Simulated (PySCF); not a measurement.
Ga(H)3(OH2) (GaH₅O), SMILES O.[GaH3] (of its parts, which are bonded in the computed structure), neutral, multiplicity 1.

The structure is a stationary point at B3LYP-D3(BJ)/def2-TZVP.

Computed with PySCF 2.14.0 with TDDFT-LC-ωPBE/def2-SVPD.

Vertical excitations. Isolated molecule, no solvent. State labels are in the subgroup Cs.

```
state  symmetry  energy (eV)  λ (nm)      f                                                                   main pairs
-----  --------  -----------  ------  -----  ---------------------------------------------------------------------------
S1           A'         6.56     189  0.006                           HOMO→LUMO 57 %, HOMO→LUMO+1 23 %, HOMO→LUMO+2 12 %
S2           A"         6.60     188  0.011                     HOMO−1→LUMO 63 %, HOMO−1→LUMO+1 20 %, HOMO−1→LUMO+2 10 %
S3           A'         7.93     156  0.149                                             HOMO→LUMO+1 63 %, HOMO→LUMO 27 %
S4           A"         7.96     156  0.156                                         HOMO−1→LUMO+1 64 %, HOMO−1→LUMO 24 %
S5           A"         8.50     146  0.001                                         HOMO−1→LUMO+4 43 %, HOMO→LUMO+5 40 %
S6           A'         8.77     141  0.136                          HOMO→LUMO+2 39 %, HOMO−2→LUMO 34 %, HOMO−3→LUMO 6 %
S7           A"         9.06     137  0.024                                       HOMO−1→LUMO+2 64 %, HOMO−1→LUMO+4 11 %
S8           A'         9.19     135  0.051         HOMO−2→LUMO 38 %, HOMO→LUMO+2 25 %, HOMO→LUMO 6 %, HOMO−1→LUMO+3 6 %
S9           A'         9.31     133  0.051                                         HOMO→LUMO+4 62 %, HOMO−1→LUMO+3 20 %
S10          A"         9.41     132  0.581   HOMO−1→LUMO+4 34 %, HOMO→LUMO+5 23 %, HOMO→LUMO+3 22 %, HOMO−1→LUMO+2 14 %
T1           A'         6.00     207      0                           HOMO→LUMO 49 %, HOMO→LUMO+1 24 %, HOMO→LUMO+2 15 %
T2           A"         6.04     205      0                     HOMO−1→LUMO 54 %, HOMO−1→LUMO+1 21 %, HOMO−1→LUMO+2 14 %
T3           A'         7.36     169      0         HOMO→LUMO+1 41 %, HOMO→LUMO+9 12 %, HOMO→LUMO+2 10 %, HOMO→LUMO 10 %
T4           A"         7.42     167      0  HOMO−1→LUMO+1 44 %, HOMO−1→LUMO+9 11 %, HOMO−1→LUMO+2 10 %, HOMO−1→LUMO 9 %
```
Triplets are in the Tamm–Dancoff approximation, which puts them higher than full response would, so one can lie above its singlet here.
